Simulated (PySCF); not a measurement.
Structure problem from calculated spectra and properties.

Formula: C3HF2N2; charge -1.

| Property | Result |
| --- | --- |
| Rotational structure | rotational constants A, B, C: 7.632, 2.082, 1.636 GHz [GFN2-xTB] |
| 13C NMR | chemical shifts (computed TMS as zero) by class: 161.4 (1 C), 160.1 (1 C), 95.6 (1 C) ppm [GIAO PBE0/pcSseg-1] |
| 1H NMR | chemical shifts (computed TMS as zero) by class: 5.52 (1 H) ppm [GIAO PBE0/pcSseg-1] |
| NMR, other nuclei | isotropic shieldings of nuclei other than C and H, by class: 28 (1 N), 37 (1 N), 306 (1 F), 336 (1 F) ppm [GIAO PBE0/pcSseg-1] |
| Couplings | largest of the computed one-bond spin–spin couplings (means over like bonds): 19F–13C -286.4, 19F–13C -256.5, 13C–1H +180.7, 13C–13C +89.3, 15N–13C -10.4, 15N–13C -8.5, 15N–13C -8.1, 15N–13C -0.4 Hz [B3LYP/pcJ-1] |

The electronic properties come from PySCF, for the isolated species, density fitting. Levels stand in brackets. Geometry: GFN2-xTB; no solvent, vibrations or thermal averaging. No diffuse functions stand in pcJ-1 and pcSseg-1, which bears on an anion's orbital energies. Each NMR value is the plain mean over a class of atoms that symmetry, rotation or inversion makes alike.

Q: What is the compound? Reason from the data.

A: Numbering: `[F:1][c:2]1[cH:3][n:4][c:5]([F:6])[n-:7]1`. 3 carbons fall into 3 classes; from least to most shielded: aromatic C–F carbon [C2] (161.4 ppm), aromatic C–F carbon [C5] (160.1 ppm), aromatic CH next to a ring nitrogen [C3] (95.6 ppm). The one hydrogen (5.52 ppm): aromatic hydrogen. The other shieldings belong to: 28 ppm, ring nitrogen [N4]; 37 ppm, two-coordinate ring nitrogen [N7]; 306 ppm, aryl fluorine [F6]; 336 ppm, aryl fluorine [F1]. The couplings run between: -286.4 Hz, aryl fluorine [F1] and aromatic C–F carbon [C2]; -256.5 Hz, aryl fluorine [F6] and aromatic C–F carbon [C5]; +180.7 Hz, aromatic CH next to a ring nitrogen [C3] and its hydrogen; +89.3 Hz, aromatic C–F carbon [C2] and aromatic CH next to a ring nitrogen [C3]; -10.4 Hz, two-coordinate ring nitrogen [N7] and aromatic C–F carbon [C5]; -8.5 Hz, two-coordinate ring nitrogen [N7] and aromatic C–F carbon [C2]; -8.1 Hz, ring nitrogen [N4] and aromatic C–F carbon [C5]; -0.4 Hz, ring nitrogen [N4] and aromatic CH next to a ring nitrogen [C3]. The optimised geometry has point group Cs and is an asymmetric top. Structure: `Fc1cnc(F)[n-]1`. The assignments are read from this structure; whether some other isomer fits the data as well wasn't checked.

Wall-clock times with 8 atoms in the input: PBE0/pcSseg-1 NMR shielding, 7.1 s; B3LYP/pcJ-1 indirect spin-spin coupling, 26 s. They ran on one thread (processor not recorded). This isn't a like-for-like benchmark.
